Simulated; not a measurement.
Values are calculated unless marked as measured or tabulated.
Correlation energies from several functionals, in hartree. Species: Te4+ [Kr] 4d10 5s2; Bk4+ [Rn] 5f7; Cu11+ [Ar]. Code: a radial shooting solver on a logarithmic mesh with Libxc functionals. Model: non-relativistic Kohn-Sham, exchange-only PBE, spin-polarised, spherical densities, point nucleus. Every spin shell is full or empty, so the densities are truly spherical. Functionals are evaluated on that one density, not self-consistently.

functional	Te4+	Bk4+	Cu11+
PW92	-4.7775	-10.083	-1.7772
VWN5	-4.7984	-10.123	-1.7855
PZ	-4.7767	-10.087	-1.7757
PBE	-2.6440	-6.0048	-0.81736
PBEsol	-2.9914	-6.6968	-0.95162
LYP	-2.5128	-5.1593	-0.86855
SCAN	-2.6389	-6.0549	-0.80564
r2SCAN	-2.6543	-6.0644	-0.81397
Tao-Mo	-2.5584	-5.8914	-0.76490

Timing: 3 timed runs behind this needed 0.08 to 0.23 s of wall time each, on one thread (processor not recorded).
